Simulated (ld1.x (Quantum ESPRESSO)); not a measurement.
**Building the TM potential for Th (LDA (PZ), scalar-relativistic).**

```
Element                 : Th
Generator               : ld1.x (Quantum ESPRESSO) 7.5
Type                    : norm-conserving Troullier–Martins (Kleinman–Bylander form)
Functional              : LDA (PZ)
Relativity              : scalar-relativistic
Frozen core             : [Xe] 4f14 5d10
Valence charge          : 12
Reference configuration : 5f0 6s2 6p6 6d2 7s2 7p0
Partial waves           : 6s (bound): rc 1.90 bohr; 6p (bound): rc 3.20 bohr; 5f (bound, empty): rc 1.74 bohr; 6d (bound): rc 2.60 bohr
Local potential         : the d channel
Core correction         : Bessel-smoothed model core, default radius (core density twice the valence density)
```

Occupied shells without a wave of their own: 7s. They enter only through the test configuration that unscreens the potential, and ld1.x also counts them in the model core charge.

All-electron outer shells of the reference configuration (LDA (PZ), scalar-relativistic, ld1.x):

```
shell  level (eV)  outermost node (bohr)  outermost maximum (bohr)
   5p     -190.54                   0.42                      0.73
   5d      -90.96                   0.44                      0.84
   6s      -46.16                   0.81                      1.40
   6p      -23.48                   0.92                      1.67
   7s       -4.57                   1.82                      3.49
   5f       -3.99                   0.46                      1.15
   6d       -3.21                   1.13                      2.43
   7p       -1.34                   2.27                      4.89
```

Calculated quality:

```json
{
  "Cutoffs needed": "40 Ry and 70 Ry (the cutoffs (Ry, on a coarse ladder) from which the occupation-weighted sum of valence levels, in a spherical-Bessel basis at the reference potential, stays within 10 and 1 mRy of its value at 400 Ry) The cutoffs count occupied waves only; the empty 5f level needs 80 Ry at the loose tolerance.",
  "Ghost test": "no extra level below or beside the all-electron valence levels (s, p, f, d tested) (spherical-Bessel basis up to 400 Ry, 20 bohr box)",
  "Largest excitation error": "-2632 meV (all-electron minus pseudo) for 5f0 6s2 6p6 6d1 7s0 7p0, out of 7 test configurations"
}
```

The potential misses its own reference levels by up to 0.4 eV. ld1.x takes every shell without a wave as core, so the model core holds the 7s electrons as well and exchange and correlation see them twice. This cancels in the reference configuration, but the file is broken for other ones, and its errors say nothing about a proper core correction.

Generation and tests took about 3.9 s on one core of a shared server CPU.
